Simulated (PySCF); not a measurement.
## How a change of structure moves an absorption spectrum

Theory: TDDFT CAM-B3LYP/def2-SVPD, vertical, gas phase, core orbitals frozen in the response (PySCF 2.14.0, density-fitted response routines). Geometries: GFN2-xTB; one conformer of each isolated species. Triplets are in the Tamm–Dancoff approximation.

Parent: `N[SiH2][SiH2]C(F)F`, with lowest singlet excitation energy 5.77 eV, mean static polarisability 77.8 au, S1–T1 gap 0.36 eV, HOMO–LUMO gap 9.18 eV, LUMO energy 0.20 eV. Its spectrum: 215 nm (f 0.004); 179 nm (f 0.011); 177 nm (f 0.065); 168 nm (f 0.032); 166 nm (f 0.063).

Shifts from the parent:

| change | SMILES | Δ S1 (eV) | Δ α (au) | Δ S1−T1 (eV) | Δ gap (eV) | Δ LUMO (eV) |
| --- | --- | --- | --- | --- | --- | --- |
| H on C replaced by CH2F | N[SiH2][SiH2]C(F)(F)CF | +0.07 | +11.7 | -0.01 | +0.10 | +0.14 |
| H on C replaced by ethynyl | C#CC(F)(F)[SiH2][SiH2]N | -0.05 | +21.5 | +0.19 | -0.11 | -0.09 |
| H on C replaced by CH3 | CC(F)(F)[SiH2][SiH2]N | 0.00 | +12.1 | 0.00 | 0.00 | +0.08 |
| H on C replaced by CN | N#CC(F)(F)[SiH2][SiH2]N | -0.07 | +12.9 | +0.01 | -0.12 | -0.46 |

(1) Predict the same shifts for this change: H on C replaced by vinyl (`C=CC(F)(F)[SiH2][SiH2]N`).

Answers

(1) Δ lowest singlet excitation energy +0.14 eV, Δ mean static polarisability +24.6 au, Δ S1–T1 gap +1.28 eV, Δ HOMO–LUMO gap -0.24 eV, Δ LUMO energy -0.07 eV. Spectrum: 5.91 eV (f 0.032); 6.33 eV (f 0.288); 6.77 eV (f 0.052); 7.17 eV (f 0.022); 7.23 eV (f 0.010). S1 falls most with H on C replaced by CN (-0.07 eV), and it rises most with H on C replaced by vinyl (+0.14 eV). S1 is simply the lowest singlet of each species and needn't be the same kind of state throughout. Over these 5 changes the shifts of S1 and of the HOMO–LUMO gap correlate with r = -0.12.

Timing: 6 timed runs behind this (TDDFT CAM-B3LYP/def2-SVPD; inputs of 13 to 17 atoms) took 34 s to 2 min of wall time each (median 65 s), on one thread of Arm Neoverse N1 or Arm Neoverse V2. The hosts were shared, so the times are rough.
